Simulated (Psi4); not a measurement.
C2H7Al, charge +1, doublet, geometry from GFN2-xTB (such geometries of metal compounds can be far from the true shape) (a state made from the parent by changing its charge; the spin is typed, not shown lowest).

Input for Psi4:
```
memory 2 GB

molecule {
1 2
  Al    0.21245422   -0.05862416   -0.17834376
  C    -0.47701543   -1.82207545    0.47936475
  H     0.14271414   -2.58097180   -0.02812227
  H    -1.53135447   -1.97330328    0.21413471
  H    -0.36344163   -1.92419206    1.56641333
  C     0.05422794    1.93877437   -0.12417154
  H     0.87129886    2.30998632   -0.76612119
  H     0.17831252    2.33333941    0.89258143
  H    -0.90900968    2.27988746   -0.52519064
  H     1.38630040   -0.38282564   -1.16638584
}

set basis cc-pvdz
set reference uks
set scf_type pk
set puream true
set d_convergence 1e-8
set dft_radial_points 99
set dft_spherical_points 590

energy('pbe0')
print_variables()
```

Task: Estimate the number of basis functions that PBE0/cc-pVDZ (Psi4) returns for this input.

Result: 81

Task: What total energy does PBE0/cc-pVDZ give?

Result: -322.2678 Eh

Task: Give the nuclear repulsion energy at the level PBE0/cc-pVDZ.

Result: 94.1518 Eh

Task: What <S^2> does PBE0/cc-pVDZ give?

Result: 0.759

These values belong to the state on which the SCF converged, which isn't shown to be the lowest.
